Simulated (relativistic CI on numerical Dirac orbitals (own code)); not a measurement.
**Pa21+: computed level list**

These numbers are calculated, not measured: Dirac-Coulomb-Breit CI, separate exchange-only KLI orbitals for each configuration, QED by a radiative potential, unscaled Slater integrals (own radial code, finite nucleus).

CI space (outside the closed core [Kr] 4d10 4f14): 5s2 5p6 5d2, 5s2 5p6 5d 5f, 5s2 5p5 5d3, 5s2 5p6 5d 6s, 5s2 5p6 5d 5g, 5s 5p6 5d3, 5s2 5p5 5d2 5f, 5s2 5p6 5d 6p, 5s2 5p6 5f 6s, 5s2 5p6 6s 6p, 5s 5p6 5d2 5f, 5s2 5p5 5d2 5g, 5s2 5p6 5d 6d, 5s2 5p5 5d2 6s, 5s2 5p6 5d 7s, 5s2 5p6 5f 5g, 5s2 5p6 5d 6f, 5s 5p6 5d2 5g, 5s2 5p5 5d2 6p, 5s2 5p6 5d 7p, 5s2 5p6 5g 6p, 5s2 5p6 5f2, 5s2 5p5 5f3, 5s2 5p6 6s2, 5s2 5p5 5f 6s2, 5s2 5p6 5g2, 5s2 5p5 5f 5g2, 5p6 5d4, 5p5 5d5, 5p5 5d4 5f, 5s2 5p6 5f 6p, 5s2 5p5 5f2 6p, 5s2 5p6 6p2, 5s2 5p5 5f 6p2, 5s2 5p6 5g 6s, 5s2 5p5 5f 5g 6s. Double excitations out of closed p, d and f shells are left out; levels of such configurations are missing from the list, as are those of other unlisted configurations, and high levels can miss mixing partners. These lack a partner that the ground configuration has and come out too high: 5s 5p6 5d2 5f, 5s2 5p5 5d2 5g, 5s2 5p5 5d2 6s, 5s 5p6 5d2 5g, 5s2 5p5 5d2 6p.

The lowest level is 5s2 5p6 5d2 3F_2, with 76 % of that term; Hund's rules for 5s2 5p6 5d2 give 3F with J = 2, in agreement.

| No. | Configuration | Term | J | E (eV) | % | Next component (%) | Lifetime (s) |
| --- | --- | --- | --- | --- | --- | --- | --- |
| 1 | 5s2 5p6 5d2 | 3F | 2 | 0.000 | 76 | 20 1D |  |
| 2 | 5s2 5p6 5d2 | 3P | 0 | 4.706 | 76 | 23 1S | 3.93e-01 |
| 3 | 5s2 5p6 5d2 | 3F | 3 | 9.051 | 99 | 1 5s2 5p5 5d2 5f 3F | 1.31e-04 |
| 4 | 5s2 5p6 5d2 | 3P | 2 | 11.286 | 49 | 32 1D | 2.46e-04 |
| 5 | 5s2 5p6 5d2 | 1G | 4 | 11.931 | 61 | 38 3F | 9.51e-03 |
| 6 | 5s2 5p6 5d2 | 3P | 1 | 11.996 | 99 | 1 5s2 5p5 5d2 5f 3P | 2.98e-04 |
| 7 | 5s2 5p6 5d2 | 3F | 4 | 20.010 | 61 | 38 1G | 9.26e-05 |
| 8 | 5s2 5p6 5d2 | 3P | 2 | 21.560 | 48 | 46 1D | 8.38e-05 |
| 9 | 5s2 5p6 5d2 | 1S | 0 | 27.438 | 76 | 23 3P | 4.02e-05 |
| 10 | 5p5 5d3(4F) | 5F° | 2 | 95.731 | 25 | 25 3D° | 6.49e-10 |
| 11 | 5p5 5d3(4F) | 5D° | 1 | 96.532 | 36 | 22 5F° | 5.10e-10 |
| 12 | 5p5 5d3(4F) | 5D° | 0 | 97.690 | 66 | 31 3P° | 1.94e-09 |
| 13 | 5p5 5d3(2D) | 3F° | 3 | 98.721 | 23 | 19 5G° | 9.47e-10 |
| 14 | 5p5 5d3(4F) | 5D° | 3 | 102.649 | 32 | 31 5F° | 1.31e-09 |
| 15 | 5p5 5d3(4P) | 5S° | 2 | 103.716 | 37 | 19 5P° | 5.71e-10 |
| 16 | 5p5 5d3(4F) | 5F° | 4 | 103.964 | 33 | 31 5G° | 1.04e-09 |
| 17 | 5p5 5d3(2G) | 3F° | 2 | 105.176 | 42 | 34 5D° | 4.30e-10 |
| 18 | 5p5 5d3(4F) | 5D° | 1 | 105.751 | 39 | 37 3D° | 1.83e-10 |
| 19 | 5p5 5d3(4F) | 5G° | 5 | 106.019 | 28 | 26 3G° | 5.37e-10 |
| 20 | 5p5 5d3(2H) | 3G° | 3 | 106.416 | 44 | 31 3F° | 4.32e-10 |
| 21 | 5p5 5d3(2G) | 3F° | 4 | 106.511 | 33 | 18 5D° | 9.91e-10 |
| 22 | 5p5 5d3(4P) | 3P° | 0 | 106.875 | 47 | 27 1S° | 8.66e-10 |
| 23 | 5p5 5d3(2G) | 3H° | 6 | 106.938 | 45 | 21 5G° | 1.99e-02 |
| 24 | 5p5 5d3(4F) | 3G° | 4 | 108.479 | 28 | 18 1G° | 3.12e-09 |
| 25 | 5p5 5d3(4F) | 3G° | 3 | 108.967 | 24 | 21 5D° | 1.12e-09 |
| 26 | 5p5 5d3(4P) | 3D° | 2 | 108.991 | 30 | 24 1D° | 9.86e-10 |
| 27 | 5p5 5d3(2P) | 3S° | 1 | 109.001 | 34 | 28 3P° | 2.04e-10 |
| 28 | 5p5 5d3(2G) | 3G° | 5 | 111.051 | 34 | 24 1H° | 2.08e-09 |
| 29 | 5p5 5d3(4P) | 5D° | 4 | 111.754 | 41 | 26 3G° | 3.36e-09 |
| 30 | 5p5 5d3(2H) | 3G° | 3 | 112.810 | 56 | 19 5s2 5p6 5d 5f 3G° | 1.20e-11 |
| 31 | 5p5 5d3(4P) | 3P° | 2 | 112.985 | 41 | 15 5S° | 2.69e-10 |
| 32 | 5p5 5d3(2F) | 3G° | 4 | 113.023 | 28 | 24 3F° | 2.00e-09 |
| 33 | 5p5 5d3(2F) | 3D° | 2 | 113.875 | 41 | 23 3F° | 7.01e-10 |
| 34 | 5p5 5d3(4F) | 5F° | 5 | 114.087 | 28 | 23 5G° | 4.52e-10 |
| 35 | 5p5 5d3(4F) | 5G° | 6 | 115.112 | 53 | 28 3I° | 1.62e-04 |
| 36 | 5p5 5d3(2D) | 3D° | 3 | 115.389 | 40 | 20 5P° | 1.22e-10 |
| 37 | 5p5 5d3(2G) | 3F° | 2 | 115.501 | 38 | 10 5s2 5p6 5d 5f 3F° | 9.48e-12 |
| 38 | 5p5 5d3(2G) | 3G° | 3 | 116.036 | 21 | 21 5D° | 8.63e-11 |
| 39 | 5p5 5d3(2D) | 3P° | 1 | 116.338 | 66 | 13 5D° | 5.76e-11 |
| 40 | 5p5 5d3(2P) | 3D° | 2 | 116.446 | 26 | 15 1D° | 1.58e-11 |
| 41 | 5p5 5d3(2H) | 3H° | 5 | 116.864 | 34 | 31 3G° | 5.14e-10 |
| 42 | 5p5 5d3(2D) | 3F° | 4 | 116.934 | 34 | 31 3G° | 2.47e-10 |
| 43 | 5p5 5d3(2H) | 3I° | 7 | 117.013 | 100 |  | 3.96e-04 |
| 44 | 5p5 5d3(2D) | 3D° | 3 | 117.426 | 49 | 14 3F° | 3.39e-10 |
| 45 | 5p5 5d3(2D) | 3F° | 4 | 117.757 | 43 | 29 3G° | 4.79e-11 |
| 46 | 5p5 5d3(2F) | 3D° | 1 | 118.066 | 30 | 19 1P° | 4.63e-12 |
| 47 | 5p5 5d3(2F) | 3G° | 5 | 118.926 | 60 | 13 1H° | 8.22e-11 |
| 48 | 5p5 5d3(2F) | 3F° | 3 | 119.160 | 43 | 28 3D° | 2.20e-10 |
| 49 | 5p5 5d3(2F) | 3D° | 1 | 119.300 | 41 | 23 3P° | 9.56e-12 |
| 50 | 5p5 5d3(2F) | 1G° | 4 | 119.987 | 39 | 24 3F° | 4.93e-10 |
| 51 | 5p5 5d3(2D) | 3P° | 0 | 120.216 | 79 | 14 5D° | 4.05e-10 |
| 52 | 5p5 5d3(2H) | 3H° | 6 | 120.239 | 68 | 26 1I° | 1.70e-04 |
| 53 | 5p5 5d3(4P) | 3D° | 1 | 121.012 | 60 | 9 1P° | 6.95e-12 |
| 54 | 5p5 5d3(2F) | 1D° | 2 | 121.307 | 43 | 32 3F° | 3.69e-10 |
| 55 | 5s2 5p6 5d 6s | 3D | 1 | 122.329 | 99 | 1 5s2 5p5 5d2 6p 3D | 3.82e-08 |
| 56 | 5p5 5d3(2D) | 3F° | 4 | 122.786 | 34 | 32 3G° | 2.96e-11 |
| 57 | 5s2 5p6 5d 6s | 3D | 2 | 122.839 | 66 | 33 1D | 3.24e-08 |
| 58 | 5s2 5p5 5d3 | 3F° | 3 | 123.272 | 22 | 22 3G° | 3.53e-11 |
| 59 | 5p5 5d3(2D) | 1D° | 2 | 124.540 | 23 | 20 3P° | 1.92e-11 |
| 60 | 5s2 5p6 5d 5f | 3H° | 4 | 124.938 | 29 | 24 5s2 5p5 5d3 3F° | 3.56e-11 |
| 61 | 5p5 5d3(2G) | 3H° | 6 | 124.971 | 53 | 26 5G° | 6.71e-05 |
| 62 | 5p5 5d3(2D) | 3P° | 1 | 125.162 | 49 | 24 3D° | 8.84e-11 |
| 63 | 5p5 5d3(2H) | 3G° | 5 | 125.236 | 41 | 32 1H° | 4.50e-11 |
| 64 | 5p5 5d3(2P) | 3D° | 3 | 125.641 | 33 | 21 3F° | 2.60e-11 |
| 65 | 5p5 5d3(2F) | 3D° | 2 | 126.144 | 35 | 16 3P° | 1.29e-11 |
| 66 | 5p5 5d3(2G) | 3F° | 3 | 126.421 | 26 | 19 1F° | 8.96e-12 |
| 67 | 5p5 5d3(2D) | 3P° | 0 | 126.797 | 65 | 29 1S° | 9.47e-10 |
| 68 | 5p5 5d3(2G) | 3G° | 5 | 126.821 | 42 | 19 1H° | 5.88e-11 |
| 69 | 5p5 5d3(2D) | 3D° | 2 | 127.326 | 35 | 17 1D° | 1.47e-11 |
| 70 | 5p5 5d3(2D) | 3P° | 1 | 127.327 | 36 | 21 3D° | 8.45e-12 |

Energies count from the lowest computed level; ° marks odd parity; lifetimes are radiative, by E1, M1, E2, M2, E3 decay to levels of this space only. Percentages are summed over parent terms; the parents shown are those of the largest component, closed shells are left out there.

The mean weight of the leading LS term, summed over parents, in these 70 levels is 46 %, and that of the leading jj configuration (from the same eigenvectors) 82 %, so jj coupling describes them better and the LS labels are nominal.

At this charge energies of transitions that change n are usually good to better than 1 %, and those within a shell (Δn = 0) to a few per cent. Terms inside the open d or f shell come out 10 to 20 % too wide with unscaled integrals.

LS names give the leading component of a level, which can be under half, so a name can repeat, a term be missing and a line seem to break the LS rules.

Run time: the calculation behind this needed 11 s on one thread of Arm Neoverse V1. The host was shared, so the time is rough.
